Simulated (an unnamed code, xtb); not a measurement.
**C5H6BBr: 4 structures ranked**

4 gas-phase structures of C5H6BBr, from a drawn sample of its isomers (lower ones may exist). Each was relaxed with GFN2-xTB; where two conformers were screened, the lower at r2SCAN-D4/def2-SVP is listed:

A. `C=C(C)C#CBBr`, a singlet
B. `C=C1C=C(BBr)C1`, a singlet
C. `C=C(BBr)C#CC`, a singlet
D. `C#CC1(BBr)CC1`, a singlet

Q: Make a reasoned guess at their ranking by r2SCAN-D4/def2-SVP single-point energy.

A: Calculated order at r2SCAN-D4/def2-SVP: B (0.0), A (3.4), C (33.2), D (76.9) kJ/mol. Less than 1 kcal/mol parts B and A, so the order within that pair means little. CCSD(T)/def2-SVP + ΔMP2/def2-TZVPP after further relaxation puts A lowest instead.

Energies above the lowest of each column, in kJ/mol; the last columns are at B3LYP/def2-SVP geometries (a dash: not run or not comparable):

```
structure  GFN2-xTB  HF/STO-3G  r2SCAN-D4/def2-SVP  B3LYP/def2-SVP  CCSD(T)/def2-SVP + ΔMP2/def2-TZVPP
        B       0.0        0.0                 0.0            10.5                                11.0
        A      10.2        3.4                 3.4             0.0                                 0.0
        C      36.0       31.9                33.2            27.8                                22.8
        D      40.2       50.2                76.9            90.3                                   –
```

CCSD(T)/def2-SVP + ΔMP2/def2-TZVPP puts A lowest of those it was run on; GFN2-xTB picks B, HF/STO-3G picks B, r2SCAN-D4/def2-SVP picks B. CCSD(T)/def2-SVP + ΔMP2/def2-TZVPP orders those it was run on as A (0.0), B (11.0), C (22.8) kJ/mol. Flexible structures stand in one conformer each, not always the lowest. Frequencies (GFN2-xTB) were run for A, B, C alone. ΔMP2 is the change of the MP2 energy from the smaller to the larger basis.

Over these structures GFN2-xTB departs from r2SCAN-D4/def2-SVP by 15.0 kJ/mol on average once a common shift is removed. The r2SCAN-D4/def2-SVP energy: about 1.9 s on a shared host (unnamed code).

Hardware used for the timed runs behind this: 4 threads of Arm Neoverse V2. The machines were shared with other jobs. The unnamed code was a development build.
